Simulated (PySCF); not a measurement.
**Diatomics of B with the sixth-period p block**

r²SCAN with double-zeta basis sets in PySCF, for the lowest determinant that a PBE0 search found; no spin–orbit coupling. De refers to high-spin ground-configuration atoms. A positive dipole means M(−)B(+).

```json
{"M": "Tl", "basis": "aug-cc-pVDZ-PP/aug-cc-pVDZ", "state (unpaired electrons)": "triplet (σ ↑, π ↑)", "Re (Å)": "2.495", "ωe (cm⁻¹)": "341", "De (eV)": "1.79", "μ (D)": "-2.19"}
{"M": "Pb", "basis": "def2-SVP", "state (unpaired electrons)": "quartet (σ ↑, π ↑↑)", "Re (Å)": "2.264", "ωe (cm⁻¹)": "513", "De (eV)": "2.75", "μ (D)": "-1.77"}
{"M": "Bi", "basis": "def2-SVP", "state (unpaired electrons)": "triplet (σ ↑, π ↑)", "Re (Å)": "2.148", "ωe (cm⁻¹)": "629", "De (eV)": "2.23", "μ (D)": "-1.19"}
{"M": "At", "basis": "def2-SVP", "state (unpaired electrons)": "singlet (closed shell)", "Re (Å)": "2.245", "ωe (cm⁻¹)": "539", "De (eV)": "3.46", "μ (D)": "-1.55"}
```

The shortest bond is that of BiB (2.148 Å), the longest that of TlB (2.495 Å). BAt is bound most strongly (3.46 eV) and TlB least (1.79 eV).

The rows differ in basis set, which adds steps of its own.

The state changes along the series, so neighbouring rows are not always alike in their bonding.

These are scalar-relativistic numbers at best; spin–orbit coupling would shift them, the dissociation energy most. States were picked by a PBE0 search and need not be the measured ground states.
